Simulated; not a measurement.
All-electron atom: a nucleus of charge 86.9 with 84 electrons in [Hg] 6p4.

Calculated with a radial shooting solver on a logarithmic mesh with Libxc functionals: scalar-relativistic Kohn-Sham, PBEsol, spin-unpolarised, spherical densities, finite nucleus; Fermi nuclear charge, rms radius 5.6915 fm.

Energy parts (eV):
total: -657686.36
kinetic: 756159.12
electron-nucleus: -1649138.33
Hartree: 246719.64
exchange-correlation: -11426.79

Orbitals (lengths in bohr, moments of r in powers of bohr; <r^-3> diverges for s and p1/2; r(max) is where P^2 peaks):
orbital,occ.,eigenvalue (eV),r(max),<r^-3>,<r^4>
1s,2,-101024.9,0.008975,-,2.642e-07
2s,2,-18497.81,0.05264,-,0.00003717
2p,6,-15655.67,0.04433,37400,0.00003213
3s,2,-4580.933,0.1486,-,0.001320
3p,6,-3779.236,0.1500,8870,0.001516
3d,10,-3019.813,0.1223,1034,0.001165
4s,2,-1126.941,0.3323,-,0.02770
4p,6,-864.3690,0.3526,2257,0.03768
4d,10,-578.8708,0.3568,236.5,0.04877
4f,14,-268.7515,0.3147,50.80,0.06489
5s,2,-246.6195,0.7053,-,0.5642
5p,6,-168.9905,0.7840,482.8,0.9497
5d,10,-83.3644,0.9092,38.24,2.313
6s,2,-53.2368,1.566,-,15.42
6p,4,-35.6497,1.877,73.24,34.34

The highest occupied level is 6p at -35.650 eV. Summed over all electrons, <r^2> = 50.50 bohr^2, which gives a Langevin (diamagnetic) susceptibility term of -40 x 10^-6 cm^3/mol. The electron density at the nucleus is 4.416e+06 e/bohr^3 (large components only). The density falls to 0.001 e/bohr^3 at r = 3.78 bohr.

Timing: the run behind this needed 0.16 s (wall time) on one thread (processor not recorded).
